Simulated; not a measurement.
A set of 12 reactions (redistribution), with CCSD(T)/CBS values in kJ/mol:

```
                                                                                                             reaction      ΔE
                                                      `FC[SiH2][SiH2]F` + `CO[SiH3]` → `FC[SiH2]O[SiH3]` + `C[SiH2]F`  -227.2
`CC[N](CC)[Ge]([F])([O]C)[O]C` + `[CH3][SnH]([CH3])[CH3]` → `C[O][GeH]([F])[O]C` + `CC[N](CC)[Sn]([CH3])([CH3])[CH3]`    24.2
                                   `[CH3][Zr]([NH2])([OH])[OH]` + `COB(N)N` → `C[O][Zr]([CH3])([NH2])[OH]` + `NB(N)O`    -4.9
                                        `C[O][Y]([NH2])[Cl]` + `C[O][Mg][OH]` → `C[O][Y]([Cl])[O]C` + `[NH2][Mg][OH]`   -19.1
                          `[CH3][Al]([Cl])[GaH2]` + `[AlH2][BH]O[SiH3]` → `[SiH3][O][Al]([Cl])[GaH2]` + `C[BH][AlH2]`   -37.5
                         `[NH2][GeH2][CH2]F` + `O[SiH]1[CH2][AlH]1` → `[NH2][GeH]([OH])[CH2]F` + `[CH2]1[AlH][SiH2]1`    39.1
                                                                `NC[TeH]` + `C[SiH](N)CS` → `SC[TeH]` + `C[SiH](N)CN`    13.2
                                   `[NH2][GeH2][CH2]F` + `C=C[Si](O)(Cl)Cl` → `C=[CH][GeH2][CH2]F` + `N[Si](O)(Cl)Cl`   -44.2
                                                          `B[SiH2]C#N` + `C#CCC[SiH3]` → `C#C[SiH2]C#N` + `BCC[SiH3]`   -71.9
                                                                    `OB1SC1F` + `C#C[SiH3]` → `FC1BS1` + `C#C[SiH2]O`     9.5
                              `C[N](C)[AlH][SH]` + `F[CH]([SiH3])[GeH3]` → `F[CH]([SiH3])[AlH][SH]` + `C[N](C)[GeH3]`    75.6
                                                        `O[SiH2]S[SiH](Cl)Cl` + `NBF` → `N[SiH](Cl)Cl` + `O[SiH2]SBF`    62.8
```

Isolated molecules relaxed with PBE0-D4/def2-TZVP; ΔE leaves out vibrations. CBS: MP2 limit from def2 TZ/QZ plus the TZ coupled-cluster correction, frozen cores. This one scheme is used for every species. Functionals use def2-TZVPP. B3LYP here is the variant with VWN-RPA as its local correlation; programs differ in this. def2 core potentials past Kr. For Ga, Ge, Mg, Sn, Te, Y, Zr outer-core shells are correlated without core-valence functions, which leaves a few kJ/mol of doubt a bond. Scalar relativity is left out up to krypton. One conformer a species, not always the lowest.

Q: Give the mean, mean absolute and largest difference (level minus CCSD(T)/CBS, kJ/mol) for: PBE-D4, PBE0-D4, ωB97X-V, PBE0, B3LYP, HF/def2-TZVPP, SCS-MP2/def2-TZVPP, CCSD(T)/def2-TZVPP, HF/def2-QZVPP, MP2/def2-QZVPP, SCS-MP2/def2-QZVPP, HF/CBS(def2), MP2/CBS(def2), CCSD/CBS(def2). (Best estimate.)

A: Computed: 
```
             level  mean  mean absolute  largest
            PBE-D4   6.3            7.7     31.6
           PBE0-D4   5.2            6.0     19.9
           ωB97X-V   2.6            4.3     10.2
              PBE0   4.8            5.7     20.7
             B3LYP   2.5            4.3     10.5
     HF/def2-TZVPP  -0.4            6.3     20.0
SCS-MP2/def2-TZVPP  -1.3            2.9     -6.8
CCSD(T)/def2-TZVPP   0.9            2.6     10.1
     HF/def2-QZVPP  -0.8            6.3     18.1
    MP2/def2-QZVPP  -2.2            2.9    -13.2
SCS-MP2/def2-QZVPP  -1.9            2.2     -9.4
      HF/CBS(def2)  -0.9            6.3     17.9
     MP2/CBS(def2)  -2.4            3.3    -13.8
    CCSD/CBS(def2)  -0.2            1.4     -2.9
```

The largest T1 diagnostic in the set is 0.016, for `FC1BS1` (customary mark 0.02).

CCSD(T)/CBS is a level of theory with its own doubt, and the functionals carry their triple-zeta basis error, so these figures describe this set and don't rank the functionals.

Wall-clock times of runs on species here (6 to 28 atoms): PBE-D4/def2-TZVPP single point (47 runs), 0.45 to 19 s each on 2 to 11 threads, plus one NVIDIA H100 GPU for 9 of the runs; PBE0-D4/def2-TZVPP single point (47 runs), 0.45 to 19 s each on 2 to 11 threads, plus one NVIDIA H100 GPU for 9 of the runs; MP2/def2-QZVPP single point (43 runs), 2.5 to 78 s each on 2 to 11 threads, plus one NVIDIA H100 GPU for 9 of the runs; CCSD(T)/def2-QZVPP single point (4 runs), 6.5 s to 2.8 min each on 2 threads, plus one NVIDIA H100 GPU for 3 of the runs; CCSD(T)/def2-TZVPP single point (47 runs), 1.9 s to 16 min each on 2 to 11 threads, plus one NVIDIA H100 GPU for 14 of the runs; PBE0-D4/def2-TZVP vibrational analysis (32 runs), 11 s to 9.1 min each on 2 to 4 threads, plus one NVIDIA H100 GPU for 5 of the runs. They ran on various AMD EPYC, Arm Neoverse and Intel Xeon processors (where recorded). Some hosts and some GPUs were shared, and the program was a development build.
